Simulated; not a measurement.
Excited configurations of Md3+: one electron is placed in a higher orbital outside [Rn] 5f11. The ground configuration is [Rn] 5f12. All-electron calculation, scalar-relativistic Kohn-Sham, r2SCAN, spin-unpolarised, spherical densities, finite nucleus; meta-GGA in the generalised Kohn-Sham scheme; Fermi nuclear charge, rms radius 5.89 fm (estimated from 0.836 A^(1/3) + 0.57 fm). Program: a radial shooting solver on a logarithmic mesh with Libxc functionals. Excitation = E - E(ground); binding = E(ion) - E, where the ion is the core of charge +4; n* = 4/sqrt(2 binding) in atomic units, and the quantum defect is n - n*.

\begin{tabular}{lrrrrr}
outer orbital & excitation (eV) & binding (eV) & n* & eigenvalue (eV) & <r> (bohr) \\ \hline
6d & 14.509 & 29.811 & 2.702 & -24.907 & 2.189 \\
6f & 30.957 & 13.362 & 4.036 & -11.279 & 4.524 \\
7s & 14.367 & 29.953 & 2.696 & -26.555 & 2.833 \\
7p & 22.224 & 22.096 & 3.139 & -19.527 & 3.592 \\
7d & 29.505 & 14.815 & 3.833 & -12.926 & 4.916 \\
7f & 35.610 & 8.710 & 4.999 & -7.563 & 7.882 \\
\end{tabular}

The Delta-SCF ionisation energy is 44.319 eV (NIST Atomic Spectra Database: 40.0 eV, semi-empirical). Self-interaction in the functional shifts the binding energies and quantum defects, so they are the method's values and not measured ones. Spin polarisation and multiplet splitting are left out, so open shells lie too high by an amount that depends on their filling. Spin-orbit splitting is averaged out at the scalar-relativistic level.

Beside tabulated values, note that spin-unpolarised runs miss the spin-polarisation part of the exchange energy of open shells, and scalar-relativistic runs lack spin-orbit coupling.

Timing: 8 timed runs behind this needed 0.17 to 0.19 s of wall time each (median 0.18 s), on one thread (processor not recorded).
